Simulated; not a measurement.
Two members of one family (Ln(fmdH)3), computed with an electronic-structure code in the gas phase; def2 core potentials for Gd, Tb, no spin–orbit coupling. The two geometries come from different levels. HOMO and LUMO are taken over both spins. With an open 4f shell the SCF may have ended above the lowest state. The structures are stationary points that may keep the symmetry of their start.

First: Gd(fmdH)3 (octet, charge 0, PBE-D4/def2-SVP geometry).

```xyz
19

Gd   -0.0001    0.0000    0.0000
N     0.4020   -2.3278   -0.4221
C     1.5906   -2.2898    0.1778
N     1.9984   -1.1313    0.6954
H     0.1507   -3.2408   -0.8061
H     2.2320   -3.2058    0.2428
H     2.9133   -1.1686    1.1467
N    -2.3856    0.0090    0.2509
C    -2.3050    0.2263    1.5637
N    -1.0944    0.3238    2.1106
H    -3.3395   -0.0633   -0.1069
H    -3.2288    0.3241    2.1883
H    -1.0990    0.4993    3.1170
N     0.2324    0.9120   -2.2062
C     0.7140    2.0635   -1.7405
N     0.8457    2.2037   -0.4222
H     0.1481    0.8690   -3.2222
H     0.9987    2.8913   -2.4381
H     1.2263    3.1056   -0.1291
```

```
              level  HOMO (eV)  LUMO (eV)  gap (eV)
    PBE-D4/def2-SVP      -4.66      -2.18      2.48
   PBE-D4/def2-TZVP      -4.95      -2.46      2.50
r2SCAN-D4/def2-TZVP      -5.17      -0.66      4.51
   PBE0-D4/def2-SVP      -5.88       0.41      6.29
  PBE0-D4/def2-TZVP      -6.12       0.14      6.26
```

Metal–donor distances: 6 × N 2.40 Å.

Second: Tb(fmdH)3 (septet, charge 0, r2SCAN-D4/def2-SVP geometry).

Cartesian coordinates in Å:
```
Tb -0.001 0.005 -0.005
N -0.378 -2.180 -0.840
C -1.110 -1.723 -1.847
N -1.281 -0.413 -1.957
H -0.295 -3.191 -0.809
H -1.573 -2.422 -2.577
H -1.849 -0.132 -2.748
N 2.087 -0.267 1.082
C 2.736 0.341 0.098
N 2.035 0.791 -0.934
H 2.683 -0.592 1.836
H 3.839 0.469 0.136
H 2.592 1.246 -1.649
N -1.486 0.066 1.840
C -1.625 1.382 1.749
N -0.974 2.018 0.785
H -2.003 -0.357 2.604
H -2.269 1.938 2.465
H -1.125 3.021 0.771
```

Estimate the same table for the second.


```json
{"level": "PBE-D4/def2-SVP", "HOMO (eV)": "-3.77", "LUMO (eV)": "-2.86", "gap (eV)": "0.92"}
{"level": "PBE-D4/def2-TZVP", "HOMO (eV)": "-4.06", "LUMO (eV)": "-3.12", "gap (eV)": "0.93"}
{"level": "r2SCAN-D4/def2-TZVP", "HOMO (eV)": "-3.67", "LUMO (eV)": "-1.78", "gap (eV)": "1.89"}
{"level": "PBE0-D4/def2-SVP", "HOMO (eV)": "-5.96", "LUMO (eV)": "0.54", "gap (eV)": "6.50"}
{"level": "PBE0-D4/def2-TZVP", "HOMO (eV)": "-6.19", "LUMO (eV)": "0.26", "gap (eV)": "6.45"}
```

Metal–donor distances: 6 × N 2.37 Å.

Wall times with 19 atoms in the input: PBE-D4/def2-SVP single point (2 runs), 11 to 46 s each; PBE0-D4/def2-SVP single point (2 runs), 18 to 59 s each; PBE-D4/def2-TZVP single point (2 runs), 24 to 73 s each; PBE-D4/def2-SVP relaxation, 60 s; PBE0-D4/def2-TZVP single point (2 runs), 45 s to 2.3 min each; r2SCAN-D4/def2-TZVP single point (2 runs), 39 s to 5.8 min each; r2SCAN-D4/def2-SVP relaxation, 11 min. They ran on 4 threads of Arm Neoverse V1 or Arm Neoverse V2. Launch command: `dft run in.yaml --threads 4 --pin off --events-out ev --progress --plain --max-ram 6963MiB`. The times give a sense of scale, and aren't a controlled comparison. The hosts were shared, so the times are rough. The program was a development build.
